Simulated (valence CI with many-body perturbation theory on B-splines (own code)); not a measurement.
The numbers below are computed, except where a source is named.
# Energy levels of Fm³⁶⁺

Level of theory: configuration interaction combined with many-body perturbation theory (CI+MBPT): four valence electrons over a frozen Dirac-Fock core [Kr] 4d10 4f14, radial functions for each j: 11 s, 11 p, 9 d, 7 f, 5 g, 2 h, 1 i, with the one-electron correlation potential Σ1, the two-electron term Σ2, the three-electron term Σ3, Breit, model QED; selected CI, second order for the rest (own B-spline code, finite nucleus).

No measured spectrum was set against this ion. As an estimate, large intervals hold to a few tenths of a per cent, small ones and those within an open d or f shell to about a per cent. The list stops below the first excitations out of the core.

Levels 1 to 6 of 6, with energies above the lowest level, (5s^2 5p1/2^2) J=0. "Leading %" is the weight of the configuration and term that name the level; weights of strongly mixed levels are sums over their largest components and can fall short. In the jj column 3d3/2^4 stands for four electrons in 3d with j = 3/2.

```
No.  Configuration  Term  J  E (eV)  Leading %      g                Leading jj
  1        5s2 5p2    3P  0    0.00         68             5s^2 5p1/2^2 (100 %)
  2        5s2 5p2    3P  1  120.63        100  1.498  5s^2 5p1/2 5p3/2 (100 %)
  3        5s2 5p2    1D  2  123.63         65  1.171  5s^2 5p1/2 5p3/2 (100 %)
  4         5s 5p3   3P°  2  204.51         47  1.534   5s 5p1/2^2 5p3/2 (98 %)
  5         5s 5p3   3D°  1  214.46         32  1.111   5s 5p1/2^2 5p3/2 (96 %)
  6        5s2 5p2    3P  2  246.66         64  1.323       5s^2 5p3/2^2 (99 %)
```

The ionisation energy to 5s2 5p 2P°_1/2 of the next ion comes out as 1387.6 eV (NIST: 1370 ± 70 eV (theoretical)). All 6 levels together are meant to be complete up to 249.98 eV.

Run time: the run behind this took 1.7 min of wall time on one thread of Arm Neoverse V2. The host was shared, so the time is rough.
